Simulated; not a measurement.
Results of a calculation; reference values are marked as such.
Lv, 116 electrons, occupied as [Rn] 5f12 6d10 7s2 7p6 (a chosen configuration; the ground configuration is not known). Level of theory: scalar-relativistic Kohn-Sham, LDA (Slater exchange, Perdew-Wang correlation), spin-polarised, spherical densities, finite nucleus; open shells are filled with parallel spins first (spin-orbit coupling, left out, can overturn this in heavy ions); Fermi nuclear charge, rms radius 6.12 fm (estimated from 0.836 A^(1/3) + 0.57 fm) (a radial shooting solver on a logarithmic mesh with Libxc functionals).

Local quantities along the radius. ELF = 1/(1 + alpha^2) is the electron localisation function; alpha = (tau - tau_W)/tau_unif compares the Pauli kinetic energy density with that of the uniform gas (summed over spins); r v_xc is r times the local exchange-correlation potential of spin up (hartree bohr); -r V(r) is the screened charge that the Kohn-Sham potential of spin up presents (atomic units); 4 pi r^2 rho is in e/bohr. tau is taken from the large components.

r (bohr),ELF,alpha,r v_xc,-r V(r),4 pi r^2 rho
0.0008151,1.000,0.01441,-0.1640,115.2,70.93
0.001114,1.000,0.01945,-0.1994,114.9,93.38
0.001533,0.999,0.02786,-0.2412,114.5,119.9
0.002095,0.998,0.04222,-0.2865,113.9,147.0
0.002862,0.995,0.06949,-0.3345,113.2,171.1
0.003941,0.984,0.1289,-0.3831,112.2,186.5
0.005385,0.935,0.2643,-0.4255,111.0,186.8
0.007415,0.736,0.5982,-0.4610,109.3,172.1
0.01013,0.419,1.178,-0.4951,107.2,155.8
0.01384,0.346,1.376,-0.5557,104.5,160.9
0.01906,0.572,0.8652,-0.6661,101.0,200.8
0.02604,0.752,0.5741,-0.7876,96.78,242.5
0.03586,0.657,0.7230,-0.8655,91.47,232.9
0.04899,0.365,1.319,-0.9083,85.27,196.0
0.06692,0.503,0.9944,-1.047,78.00,219.0
0.09216,0.691,0.6687,-1.210,69.50,243.6
0.1259,0.403,1.216,-1.226,60.44,183.1
0.1734,0.513,0.9745,-1.368,50.63,183.0
0.2369,0.686,0.6773,-1.497,41.11,174.6
0.3236,0.319,1.463,-1.355,32.25,92.60
0.4457,0.589,0.8358,-1.479,23.95,83.45
0.6088,0.542,0.9196,-1.509,16.89,61.68
0.8384,0.441,1.126,-1.398,11.19,34.50
1.145,0.565,0.8783,-1.336,7.080,21.72
1.565,0.454,1.097,-1.206,4.239,11.03
2.155,0.526,0.9484,-1.095,2.414,5.506
2.944,0.655,0.7250,-0.9786,1.406,2.578
4.054,0.502,0.9962,-0.7644,0.8461,0.7504
5.539,0.124,2.661,-0.4892,0.4975,0.1107
7.567,0.005,14.18,-0.2354,0.2357,0.006412

On this mesh the ELF has minima near r = 0.012, 0.049, 0.15, 0.32, 0.71, 1.8 bohr, which separate the shells, and maxima near 0.026 (0.75), 0.092 (0.69), 0.24 (0.69), 0.52 (0.64), 1.1 (0.56), 2.9 (0.66).

Self-consistent cycle (total energy in hartree, residual of the potential): 1: -51617.40877, 2e+01; 2: -51617.62278, 1e+01; 3: -51611.78950, 1e+00; 4: -51610.95476, 2e-01; 5: -51610.91215, 2e-02; 6: -51610.91710, 2e-03; 7: -51610.91746, 2e-04; 8: -51610.91755, 1e-04; 9: -51610.91754, 3e-05; 10: -51610.91754, 9e-06; 11: -51610.91754, 1e-07; 12: -51610.91754, 2e-08.

Run time: the run behind this took 0.34 s of wall time on one thread of Arm Neoverse V2. The host was shared with other jobs, which can slow a run.
